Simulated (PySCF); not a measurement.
C₈H₇Si (doublet state).
Geometry (GFN2-xTB, Å), atoms numbered from 1 in this order:
```
atom  x, y, z in Å
C1     3.9812   -1.1902    0.3632
C2     3.1341   -0.4821   -0.1295
Si3    1.8559    0.6067   -0.8179
C4     0.1063    0.3433   -0.3127
C5    -0.2287   -0.6008    0.6707
C6    -1.5370   -0.7823    1.0611
C7    -2.5524   -0.0288    0.4866
C8    -2.2397    0.9120   -0.4848
C9    -0.9324    1.0978   -0.8793
H10    4.7170   -1.8142    0.7809
H11    2.2132    1.4916   -1.9088
H12    0.5570   -1.1916    1.1205
H13   -1.7755   -1.5148    1.8194
H14   -3.5776   -0.1738    0.7930
H15   -3.0260    1.5019   -0.9351
H16   -0.7029    1.8342   -1.6387
```

The hyperfine couplings belong to this conformer and change with its torsions.

Identity: `C#C[SiH]c1ccccc1` [radical].

Method used: UKS B3LYP, pcH-1 on C H Si, non-relativistic, mean-field spin-orbit, GIAO in PySCF. The structure is a single GFN2-xTB conformer in the gas phase; no vibrational or solvent corrections. A GFN2-xTB geometry isn't a minimum of the functional, and hyperfine couplings can be far from their values at a DFT geometry, by a factor of two or more for some ions and for spin on atoms past the first row. Stability of the SCF solution: not tested.

Principal values of hyperfine tensors in MHz (contact, dipolar and spin–orbit terms together), for some of the nuclei:

| atom | isotope | A1 | A2 | A3 |
| --- | --- | --- | --- | --- |
| Si3 | 29Si | -319.97 | -70.02 | -69.42 |
| H11 | 1H | -54.48 | -39.88 | -36.69 |
| C2 | 13C | -44.65 | -33.85 | -25.24 |
| C4 | 13C | -30.10 | -18.73 | -17.03 |
| H10 | 1H | -28.06 | -19.62 | -9.12 |
| C1 | 13C | -1.67 | 3.57 | 53.22 |
| C7 | 13C | 1.32 | 2.24 | 29.04 |
| C5 | 13C | 1.99 | 2.52 | 26.92 |

(1) Give the isotropic coupling of each nucleus in MHz and in mT (g = 2.0030), and the anisotropic part.

(2) What spin density at the nucleus of H11 lies behind its contact coupling (g_N = 5.58569)?

(3) C9 (13C, g_N = 1.40482) isn't in the table. Its spin density at the nucleus is 0.009234 bohr⁻³. What is its contact coupling?

(4) Which nucleus of the table has the largest anisotropic coupling, and what is its form?

(5) In a single crystal, with the field along each principal axis of the tensor of Si3 in turn, what first-order splitting does this nucleus give (isotropic g, quadrupole terms neglected)?

Results:

(1) a_iso = (A1 + A2 + A3)/3, Ti = Ai − a_iso; 1 mT corresponds to 28.035 MHz. The tensors hold a spin–orbit part: the run splits a_iso into a_FC + a_SO, and T includes its anisotropic share.

| atom | a_iso (MHz) | a_FC | a_SO | a_iso (mT) | T1 | T2 | T3 |
| --- | --- | --- | --- | --- | --- | --- | --- |
| Si3 | -153.14 | -154.29 | 1.16 | -5.462 | -166.84 | 83.12 | 83.72 |
| H11 | -43.68 | -43.70 | 0.02 | -1.558 | -10.80 | 3.80 | 7.00 |
| C2 | -34.58 | -34.60 | 0.02 | -1.233 | -10.07 | 0.73 | 9.34 |
| C4 | -21.95 | -21.97 | 0.01 | -0.783 | -8.15 | 3.22 | 4.92 |
| H10 | -18.93 | -18.92 | -0.01 | -0.675 | -9.12 | -0.69 | 9.81 |
| C1 | 18.37 | 18.48 | -0.11 | 0.655 | -20.05 | -14.80 | 34.85 |
| C7 | 10.87 | 10.89 | -0.02 | 0.388 | -9.55 | -8.63 | 18.17 |
| C5 | 10.47 | 10.49 | -0.02 | 0.374 | -8.49 | -7.96 | 16.44 |

(2) a_FC = 800.24 MHz bohr³ × g_N × ρ(0)/(2S). With a_FC = -43.70 MHz and 2S = 1, ρ(0) = -0.009776 bohr⁻³. In magnitude that is 3.1 % of the 1/π = 0.318 of a free hydrogen atom.

(3) By the same relation, a_FC = 10.38 MHz. Its full tensor has the principal values 1.88, 2.41, 26.81 MHz.

(4) Si3: -166.8, 83.1, 83.7 MHz (the dipolar term alone has -165.8, 82.5, 83.3), axial, in the ratio +1:+1:−2, the form that spin in one p orbital centred on that nucleus gives (the nuclear moment is negative).

(5) 2 lines (I = 1/2), spaced by |A_i|/(g × 13.996): 11.41, 2.50, 2.48 mT along the axes of A1, A2 and A3.

The PySCF run behind this (16 atoms in its input) took 1.9 min on one thread of Arm Neoverse V1, with a peak memory of 1 GiB. The host was shared, so the time is rough.
